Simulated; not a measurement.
Task: Valence configurations of Es II (all share [Rn]). Calculated with a radial shooting solver on a logarithmic mesh with Libxc functionals: scalar-relativistic Kohn-Sham, PBE, spin-polarised, spherical densities, point nucleus; open shells are filled with parallel spins first (spin-orbit coupling, left out, can overturn this in heavy ions). Order these by energy: 5f9 7s1.5 7p1.5; 5f10.5 6d0.5 7s1; 5f9 7s1 7p2; 5f11 7s1; 5f10 7s1 7p1; 5f11 7p1; 5f10 7p2; 5f12; 5f10 7s2; 5f11 6d1.

Result: From the lowest, in eV above it: 5f11 7s1 0.000; 5f12 0.997; 5f10.5 6d0.5 7s1 2.074; 5f10 7s2 3.091; 5f11 6d1 3.159; 5f11 7p1 4.474; 5f10 7s1 7p1 7.434; 5f10 7p2 12.751; 5f9 7s1.5 7p1.5 18.054; 5f9 7s1 7p2 20.311. NIST lists [Rn] 5f11 7s1 as the ground configuration; this level of theory agrees among the configurations tried. The energies are those of spherical high-spin densities, not of single terms.

Run times: 10 timed runs behind this needed 0.35 to 0.38 s of wall time each (median 0.37 s), on one thread (processor not recorded).
